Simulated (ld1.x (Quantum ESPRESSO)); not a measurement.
**PBE TM dataset for Ru, scalar-relativistic all-electron reference.**

ruthenium (Ru), norm-conserving Troullier–Martins (Kleinman–Bylander form), made with ld1.x (Quantum ESPRESSO) 7.5 (PBE, scalar-relativistic). Core [Ar] 3d10, reference 4s2 4p6 4d7 5s0.5 5p0 (charge +0.5). Waves: 4p (bound): rc 1.95 bohr; 4d (bound): rc 2.20 bohr; 4s (bound): rc 1.00 bohr. Local part: the s channel. Core correction: a·sin(br)/r model core inside 0.50 bohr.

Occupied shells without a wave of their own: 5s. They enter only through the test configuration that unscreens the potential, and ld1.x also counts them in the model core charge.

(1) Estimate the cutoffs (Ry, on a coarse ladder) from which the occupation-weighted sum of valence levels, in a spherical-Bessel basis at the reference potential, stays within 10 and 1 mRy of its value at 400 Ry.

(2) What does a ghost test show?

(3) Which valence shell sets the plane-wave cutoff?

(4) Tests: 4s2 4p6 4d7 5s1 5p0; 4s2 4p6 4d7 5s0 5p0; 4s2 4p6 4d6 5s0 5p0; 4s2 4p5 4d7 5s1 5p0; 4s1 4p6 4d7 5s1 5p0; 4s2 4p6 4d4 5s0 5p0; 4s2 4p6 4d8 5s0 5p0. Which has the largest error in its energy relative to the reference configuration, and how large is it?

Answers

(1) 120 Ry and 200 Ry.

(2) No extra level below or beside the all-electron valence levels (p, d, s, f tested).

(3) 4s: its level needs 200 Ry to come within 1 mRy, against 110 Ry for 5s.

(4) 4s2 4p6 4d4 5s0 5p0, with -191 meV (all-electron minus pseudo) on +97.75 eV.

ld1.x takes every shell without a wave as core, so the model core holds the 5s electrons as well and exchange and correlation see them twice. This cancels in the reference configuration, but the file is broken for other ones, and its errors say nothing about a proper core correction.

The run behind this took 2.8 s of wall time on one thread (processor not recorded).
